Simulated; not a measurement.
Q: Neutral radium: order these configurations by energy. Calculated with a radial shooting solver on a logarithmic mesh with Libxc functionals: Dirac Kohn-Sham, relativistic LDA (MacDonald-Vosko exchange, VWN5 correlation), spin-unpolarised, spherical densities, finite nucleus; Fermi nuclear charge, rms radius of each element as measured or else 0.836 A^(1/3) + 0.57 fm. Sub-shells are occupied by j as written (lower j first in brackets). [Rn] 5f(5/2: 1, 7/2: 0) 7s1; [Rn] 6d(3/2: 1, 5/2: 0) 7s1; [Rn] 7s1 7p(1/2: 1, 3/2: 0); [Rn] 7s2.

A: From the lowest, in eV above it: [Rn] 7s2 0.000; [Rn] 6d(3/2: 1, 5/2: 0) 7s1 1.842; [Rn] 7s1 7p(1/2: 1, 3/2: 0) 2.088; [Rn] 5f(5/2: 1, 7/2: 0) 7s1 4.562.

Time and hardware: 4 timed runs behind this needed 0.25 to 5.2 s of wall time each, on one thread (processor not recorded).
